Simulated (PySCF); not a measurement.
## A series of derivatives of FC(F)(F)[SiH2]S

Parent skeleton `[F:1][C:2]([F:3])([F:4])[SiH2:5][SH:6]`; one hydrogen on atom 6 is replaced by X. Hydrogens on one atom are averaged.

[PySCF 2.14.0 with density-fitted response routines: GFN2-xTB geometry; shielding tensors at PBE0/pcSseg-1 (GIAO); a single conformation; one averaged value for each set of equivalent atoms; relativity neglected; gas phase]

Scale: 19F vs CFCl3; 13C and 29Si and 1H vs TMS; CS2 for 33S (reference shieldings calculated alike).

Parent (X = H): F1/F3/F4 -74.5, C2 138.5, Si5 -33.5, S6 -301.9, H(Si5) 4.91 ppm. Effects are Δδ = δ(X) − δ(H), positive for deshielding.

(1) Give Δδ (ppm) for X = nPr, CH3, iPr, vinyl, cPr, C2H5, tBu.

(2) Which position responds most, and to which substituents?

Answers

(1) 
```
    X                   SMILES  F1/F3/F4    C2   Si5      S6  H(Si5)
  nPr       CCCS[SiH2]C(F)(F)F      +5.0  -0.1  -1.0  +108.5   -0.08
  CH3         CS[SiH2]C(F)(F)F      +4.7  -0.6  +3.8   +71.8   -0.11
  iPr     CC(C)S[SiH2]C(F)(F)F      +5.8  +0.3  -9.6  +208.3   +0.05
vinyl       C=CS[SiH2]C(F)(F)F      +5.2  -0.7  +0.3  +191.0   +0.08
  cPr     FC(F)(F)[SiH2]SC1CC1      +5.3  +0.3  -1.0  +164.8   -0.08
 C2H5        CCS[SiH2]C(F)(F)F      +5.1  -0.3  +0.4  +143.9   -0.01
  tBu  CC(C)(C)S[SiH2]C(F)(F)F      +5.5  +0.3  -7.5  +244.3   +0.03
```

(2) S6: from +71.8 ppm with CH3 to +244.3 ppm with tBu.

Unscaled 19F shifts against computed CFCl3 carry errors that often reach 10 to 50 ppm.

Time and hardware: 8 timed runs behind this (PBE0/pcSseg-1 NMR shielding; inputs of 9 to 21 atoms) took 21 to 98 s of wall time each (median 67 s), on one thread of Arm Neoverse N1 or Intel Xeon at 2.5 GHz. The hosts were shared with other jobs, which can slow a run.
